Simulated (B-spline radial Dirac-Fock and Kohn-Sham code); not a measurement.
# Characteristic X-ray lines: Lr⁵⁴⁺

System: lawrencium as Lr⁵⁴⁺, configuration [Kr] 4d10 4f3.

The computed values come from a radial atomic solver: ΔSCF Dirac-Fock with Breit, self-energy and vacuum polarisation, finite nucleus, configuration average. A line energy is the difference of two single-hole energies; the list is a selection of electric-dipole transitions between resolved j subshells. No correlation.

```
        line  energy (keV)  wavelength (Å)
 Kβ2' (K-N3)       151.810        0.081671
Kβ2'' (K-N2)       151.296        0.081948
  Kβ1 (K-M3)       147.173        0.084244
  Kβ3 (K-M2)       145.535        0.085192
  Kα1 (K-L3)       130.611        0.094926
  Kα2 (K-L2)       123.864         0.10010
 Lγ3 (L1-N3)        28.933         0.42852
 Lγ2 (L1-N2)        28.419         0.43627
 Lγ1 (L2-N4)        28.265         0.43865
 Lγ5 (L2-N1)        27.223         0.45543
 Lβ3 (L1-M3)        24.296         0.51031
 Lβ1 (L2-M4)        23.980         0.51704
 Lβ4 (L1-M2)        22.658         0.54719
 Lβ2 (L3-N5)        21.613         0.57366
Lβ15 (L3-N4)        21.518         0.57619
  Lη (L2-M1)        21.224         0.58417
 Lβ6 (L3-N1)        20.476         0.60550
 Lα1 (L3-M5)        17.537         0.70697
 Lα2 (L3-M4)        17.233         0.71947
  Lℓ (L3-M1)        14.477         0.85642
       M1-N3        6.7215          1.8446
       M2-N4        6.5943          1.8802
       M1-N2        6.2073          1.9974
       M2-N1        5.5529          2.2328
  Mγ (M3-N5)        5.0515          2.4544
       M3-N4        4.9565          2.5014
       M4-N3        3.9658          3.1263
       M3-N1        3.9151          3.1668
 Mζ1 (M5-N3)        3.6612          3.3864
 Mζ2 (M4-N2)        3.4516          3.5920
```
